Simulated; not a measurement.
The numbers below are computed, except where a source is named.
Species: Ts I. Configuration: [Rn] 5f14 6d10 7s2 7p5 (a chosen configuration; the ground configuration is not known). Level of theory: non-relativistic Kohn-Sham, LDA (Slater exchange, VWN5 correlation), spin-unpolarised, spherical densities, point nucleus; relativity is left out, which matters for an element this heavy (a radial shooting solver on a logarithmic mesh with Libxc functionals).

Normalised radial functions P(r) = r R(r), r in bohr:

```
   r/bohr * 6p (the largest magnitude, 1.05, reaches the edge; | marks zero)
 0.001533                             *
 0.002112                             *
 0.002885                             *
 0.003973                             |*
 0.005471                             |*
 0.007535                             | *
  0.01029                             |  *
  0.01418                             |    *
  0.01952                             |     *
  0.02688                             |     *
  0.03673                             |    *
  0.05058                             *
  0.06965                       *     |
  0.09592                    *        |
    0.131                            *|
   0.1805                             |         *
   0.2485                             |        *
   0.3422                    *        |
   0.4676             *               |
   0.6439                             |   *
   0.8867                             |                          *
    1.221                             |                          *
    1.668                             |            *
    2.297                             |  *
    3.164                             *
    4.357                             *
    5.952                             *
    8.197                             *
```

6p: eigenvalue -91.712 eV, 4 radial nodes at r = 0.0504, 0.136, 0.294, 0.615 bohr, <r> = 1.11 bohr, 90 % of the charge inside 1.56 bohr.

Cost: the run behind this took 0.1 s (wall time) on one thread (processor not recorded).
